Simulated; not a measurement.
A geometry optimisation was started from the structure below. C2H6Cl2Si2 (intended: SMILES Cl[C@H]1[SiH2]C[Si@@H]1Cl), H8 moved onto C2.

```xyz
12

Cl     0.1793     1.9407    -1.6238
C     -0.0948     0.2329    -1.2103
Si     1.4288    -0.5314    -0.4477
C      0.4152    -0.6832     1.1138
Si    -1.1107     0.0710     0.3469
Cl    -2.6385    -1.3432     0.1236
H     -0.4990    -0.3622    -2.0548
H      0.2115     0.6925    -0.2359
H      2.5352     0.4260    -0.3002
H      0.8205    -0.0547     1.9331
H      0.2571    -1.7416     1.4060
H     -1.5045     1.3533     0.9492
```
Charge 0, spin multiplicity 1.

The numbers are results of PBE0/def2-TZVP, restricted, not measurements.

After 26 energy evaluations the energy has fallen by 416.5 kJ/mol and it rearranges, SMILES [SiH]C[Si@H](Cl)CCl. Against the start: No longer counted as bonds: C2–Si3 (1.87 → 3.40 Å), Si5–H8 (1.57 → 2.48 Å). The end point (C1): minimum.

Final geometry:
Distances (Å): Cl1–C2 1.778, C2–Si5 1.881, C2–H7 1.091, C2–H8 1.097, Si3–C4 1.890, Si3–H9 1.533, C4–Si5 1.867, C4–H10 1.100, C4–H11 1.092, Si5–Cl6 2.059, Si5–H12 1.479; angles (°): Cl1–C2–Si5 112.0, Cl1–C2–H7 107.9, Cl1–C2–H8 107.2, Si5–C2–H7 111.6, Si5–C2–H8 110.0, H7–C2–H8 107.9, C4–Si3–H9 94.0, Si3–C4–Si5 110.5, Si3–C4–H10 108.4, Si3–C4–H11 112.7, Si5–C4–H10 103.8, Si5–C4–H11 112.0, H10–C4–H11 109.0, C2–Si5–C4 109.3, C2–Si5–Cl6 108.1, C2–Si5–H12 109.6, C4–Si5–Cl6 111.1, C4–Si5–H12 110.5, Cl6–Si5–H12 108.2.

Another start of this set ends 145.1 kJ/mol lower at this level as the intended four-membered ring (bonds 1 Cl–Si, 1 C–Cl, 3 C–H, 4 C–Si, 3 H–Si; C1; its two Si atoms lie within the distance limit, but this is a contact across the ring). Bonds are judged by distance (1.2 times the sum of covalent radii, 1.32 for bridging hydrogen, 1.5 where pieces are held stiffly; atoms across a flat four-ring of two O, N, S or halogen bridges, and doubly bridged s-block atoms, are not joined).
